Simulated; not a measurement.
Reaction (cleavage of the B–Al bond): `[SiH3][NH][AlH][BH]Cl` + `C[SeH]` → `C[Se]BCl` + `[AlH2][NH][SiH3]`

Gas-phase electronic energies from the program, PBE0-D4/def2-TZVP geometries. CBS: MP2 limit from def2 TZ/QZ plus the TZ coupled-cluster correction, frozen cores. DFT in def2-TZVPP. B3LYP here is the variant with VWN-RPA as its local correlation; programs differ in this. HSE06 is defined as in plane-wave codes. For Se outer-core shells are correlated without core-valence functions, which leaves a few kJ/mol of doubt a bond. Scalar relativity is left out up to krypton. One conformer a species, not always the lowest.

```
             level  ΔE (kcal/mol)  difference from CCSD(T)/CBS
        r2SCANh-D4          -27.4                         -0.7
           ωB97X-V          -25.5                          1.2
            B2PLYP          -27.3                         -0.6
            revPBE          -25.9                          0.8
             B3LYP          -26.2                          0.5
           r2SCAN0          -27.3                         -0.6
             HSE06          -26.2                          0.5
RPA@PBE/def2-TZVPP          -25.9                          0.8
SCS-MP2/def2-TZVPP          -28.0                         -1.3
SCS-MP2/def2-QZVPP          -28.0                         -1.3
       CCSD(T)/CBS          -26.7                            0
```

(1) What do rigid-rotor, harmonic-oscillator terms from PBE0-D4/def2-TZVP frequencies (298.15 K, 1 bar) make of the CCSD(T)/CBS value? (An estimate is asked.)

Largest T1 diagnostic among the species: 0.013.

Results:

(1) The calculation gave: ΔZPE = +0.2 kcal/mol, ΔH = -26.8 kcal/mol, ΔS = -9 J/(mol·K), ΔG = -26.1 kcal/mol. Modes under 50 cm⁻¹ make the entropy rough.

Leaving LDA and LC-ωPBE aside and taking each functional with its dispersion term where it has one, the values, not all of them listed here, spread over 4.5 kcal/mol, from B97M-V to ωB97X-V. LDA lies −1.4 kcal/mol from PBE without D4. In def2-TZVPP, CCSD(T) changes the Hartree–Fock value by −1.7 kcal/mol (the triples alone add −0.7 kcal/mol) and MP2 changes it by −4.6 kcal/mol.

CCSD(T)/CBS has its own doubt, a few kJ/mol and more with outer-core shells, so smaller differences from it don't rank the levels.

Wall-clock times of runs on species here (6 to 11 atoms): PBE0-D4/def2-TZVPP single point (4 runs), 1.5 to 3.6 s each; r2SCANh-D4/def2-TZVPP single point (4 runs), 3.1 to 7 s each; wB97X-V/def2-TZVPP single point (4 runs), 5 to 9 s each; MP2/def2-QZVPP single point (4 runs), 9.5 to 21 s each; PBE0-D4/def2-TZVP relaxation (4 runs), 9.5 to 76 s each; PBE0-D4/def2-TZVP vibrational analysis (4 runs), 43 s to 2.7 min each. They ran on 2 to 4 threads of Arm Neoverse V1 or Arm Neoverse V2 (where recorded). Some hosts were shared with other jobs. The program was a development build.
